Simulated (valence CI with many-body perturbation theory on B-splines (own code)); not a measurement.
# Forbidden lines of Rf XXXIV

Method: relativistic CI+MBPT: three valence electrons over a frozen Dirac-Fock core [Xe] 4f14, a basis of 7 s, 7 p, 8 d, 6 f, 4 g, 1 h functions for each j, with the one-electron correlation potential Σ1, the two-electron term Σ2, the three-electron term Σ3, Breit, model QED; selected CI, second order for the rest, scaled by the run's own slope (own B-spline code, finite nucleus).

No measured spectrum was set against this ion. As an estimate, large intervals hold to a few tenths of a per cent, small ones and those within an open d or f shell to about a per cent. The list stops below the first excitations out of the core.

Lines 1 to 50 of 53 in falling wavelength, among levels below 889020 cm⁻¹, chosen from the decays that carry over 1 % of a level's rate. Wavelengths and rates use the calculated energies. Electric multipoles are in the length gauge, E1 and E2 with the static RPA response of the core. Weak lines are less certain than strong ones. Lines between different terms over intervals too small for the method are left out, as are lines whose strength nearly cancels. The highest levels of a list are the least certain. Branching is blank where the lifetime is uncertain.

Levels are named by their leading jj configuration (3d3/2^4 stands for four electrons in 3d with j = 3/2), which in mixed levels can hold well under half, so a name can repeat and another be missing. Letters in brackets count levels of one name in rising energy.

```
λ vac (nm)                      Upper                      Lower  Type   A (s⁻¹)  Branch %
     407.3      (5d3/2^2 5d5/2) J=7/2  (5d3/2^2 5d5/2) J=5/2 [a]    M1  1.63e+02      36.3
     403.6      (5d3/2^2 5d5/2) J=9/2  (5d3/2^2 5d5/2) J=5/2 [a]    E2  1.10e-04          
     189.8  (5d3/2^2 5d5/2) J=5/2 [b]      (5d3/2^2 5d5/2) J=7/2    M1  1.54e+02       1.2
     153.9  (5d3/2^2 5d5/2) J=5/2 [b]      (5d3/2^2 5d5/2) J=3/2    M1  6.28e+02       5.0
     129.5  (5d3/2^2 5d5/2) J=5/2 [b]  (5d3/2^2 5d5/2) J=5/2 [a]    M1  2.23e+02       1.8
     68.00            (5d5/2^3) J=3/2  (5d3/2 5d5/2^2) J=3/2 [b]    M1  8.12e+03       2.7
     67.84  (5d3/2 5d5/2^2) J=3/2 [a]  (5d3/2^2 5d5/2) J=5/2 [b]    M1  6.78e+03       2.4
     64.28  (5d3/2 5d5/2^2) J=5/2 [a]  (5d3/2^2 5d5/2) J=5/2 [b]    M1  3.50e+04      22.5
     58.65            (5d5/2^3) J=5/2  (5d3/2 5d5/2^2) J=3/2 [b]    M1  1.96e+04       5.6
     56.29  (5d3/2 5d5/2^2) J=5/2 [b]  (5d3/2^2 5d5/2) J=5/2 [b]    M1  4.12e+04      45.2
     56.06  (5d3/2 5d5/2^2) J=7/2 [b]  (5d3/2^2 5d5/2) J=5/2 [b]    M1  1.16e+04      15.9
     55.78  (5d3/2 5d5/2^2) J=7/2 [a]      (5d3/2^2 5d5/2) J=7/2    M1  4.63e+04      18.7
     55.06            (5d5/2^3) J=9/2     (5d3/2 5d5/2^2) J=11/2    M1  1.02e+04       3.6
     54.58  (5d3/2^2 5d5/2) J=5/2 [a]            (5d3/2^3) J=3/2    M1  1.40e+05     100.0
     52.30      (5d3/2 5d5/2^2) J=9/2      (5d3/2^2 5d5/2) J=9/2    M1  9.15e+04      63.1
     52.24      (5d3/2 5d5/2^2) J=9/2      (5d3/2^2 5d5/2) J=7/2    M1  5.31e+04      36.6
     51.94            (5d5/2^3) J=3/2  (5d3/2 5d5/2^2) J=5/2 [b]    M1  1.11e+04       3.7
     51.16      (5d3/2^2 5d5/2) J=3/2            (5d3/2^3) J=3/2    M1  1.09e+05      99.8
     50.04  (5d3/2 5d5/2^2) J=3/2 [a]      (5d3/2^2 5d5/2) J=1/2    M1  2.94e+04      10.5
     49.16            (5d5/2^3) J=9/2      (5d3/2 5d5/2^2) J=9/2    M1  1.13e+05      39.4
     49.06  (5d3/2 5d5/2^2) J=7/2 [a]  (5d3/2^2 5d5/2) J=5/2 [a]    M1  2.00e+05      81.0
     48.42      (5d3/2 5d5/2^2) J=1/2      (5d3/2^2 5d5/2) J=1/2    M1  1.74e+05      93.1
     48.13      (5d3/2^2 5d5/2) J=7/2            (5d3/2^3) J=3/2    E2  2.86e+02      63.7
     48.07      (5d3/2^2 5d5/2) J=1/2            (5d3/2^3) J=3/2    M1  4.07e+04      97.9
     48.07      (5d3/2^2 5d5/2) J=1/2            (5d3/2^3) J=3/2    E2  8.35e+02       2.0
     48.02  (5d3/2 5d5/2^2) J=5/2 [a]      (5d3/2^2 5d5/2) J=7/2    M1  5.25e+03       3.4
     47.08  (5d3/2 5d5/2^2) J=3/2 [a]      (5d3/2^2 5d5/2) J=3/2    M1  1.69e+05      60.6
     46.95     (5d3/2 5d5/2^2) J=11/2      (5d3/2^2 5d5/2) J=9/2    M1  5.69e+04      99.4
     46.60            (5d5/2^3) J=3/2  (5d3/2 5d5/2^2) J=5/2 [a]    M1  9.41e+04      31.4
     46.47            (5d5/2^3) J=5/2  (5d3/2 5d5/2^2) J=7/2 [b]    M1  3.25e+04       9.3
     46.39            (5d5/2^3) J=9/2  (5d3/2 5d5/2^2) J=7/2 [a]    M1  1.60e+05      55.9
     46.31            (5d5/2^3) J=5/2  (5d3/2 5d5/2^2) J=5/2 [b]    M1  4.95e+04      14.1
     46.29            (5d5/2^3) J=3/2      (5d3/2 5d5/2^2) J=1/2    M1  7.27e+04      24.2
     45.64      (5d3/2 5d5/2^2) J=1/2      (5d3/2^2 5d5/2) J=3/2    M1  1.11e+04       5.9
     45.34  (5d3/2 5d5/2^2) J=5/2 [a]      (5d3/2^2 5d5/2) J=3/2    M1  9.88e+04      63.5
     44.90            (5d5/2^3) J=3/2  (5d3/2 5d5/2^2) J=3/2 [a]    M1  1.11e+05      37.1
     44.83  (5d3/2 5d5/2^2) J=3/2 [b]  (5d3/2^2 5d5/2) J=5/2 [b]    M1  8.96e+04      65.4
     44.52  (5d3/2 5d5/2^2) J=3/2 [a]  (5d3/2^2 5d5/2) J=5/2 [a]    M1  7.28e+04      26.1
     43.42  (5d3/2 5d5/2^2) J=5/2 [b]      (5d3/2^2 5d5/2) J=7/2    M1  4.41e+04      48.5
     43.32  (5d3/2 5d5/2^2) J=7/2 [b]      (5d3/2^2 5d5/2) J=9/2    M1  2.44e+04      33.4
     43.28  (5d3/2 5d5/2^2) J=7/2 [b]      (5d3/2^2 5d5/2) J=7/2    M1  3.11e+04      42.6
     42.95  (5d3/2 5d5/2^2) J=5/2 [a]  (5d3/2^2 5d5/2) J=5/2 [a]    M1  1.55e+04      10.0
     42.01            (5d5/2^3) J=5/2  (5d3/2 5d5/2^2) J=5/2 [a]    M1  9.26e+04      26.4
     40.62            (5d5/2^3) J=5/2  (5d3/2 5d5/2^2) J=3/2 [a]    M1  9.98e+04      28.5
     39.24  (5d3/2 5d5/2^2) J=5/2 [b]  (5d3/2^2 5d5/2) J=5/2 [a]    M1  4.39e+03       4.8
     39.12  (5d3/2 5d5/2^2) J=7/2 [b]  (5d3/2^2 5d5/2) J=5/2 [a]    M1  4.31e+03       5.9
     38.40  (5d3/2^2 5d5/2) J=5/2 [b]            (5d3/2^3) J=3/2    M1  1.12e+04      88.3
     38.40  (5d3/2^2 5d5/2) J=5/2 [b]            (5d3/2^3) J=3/2    E2  4.70e+02       3.7
     37.45            (5d5/2^3) J=5/2  (5d3/2 5d5/2^2) J=7/2 [a]    M1  5.32e+04      15.2
     36.30  (5d3/2 5d5/2^2) J=3/2 [b]      (5d3/2^2 5d5/2) J=1/2    M1  2.18e+03       1.6
```

Timing: the run behind this needed 47 s on one thread of Intel Xeon at 2.3 GHz. The host was shared with other jobs, which can slow a run.
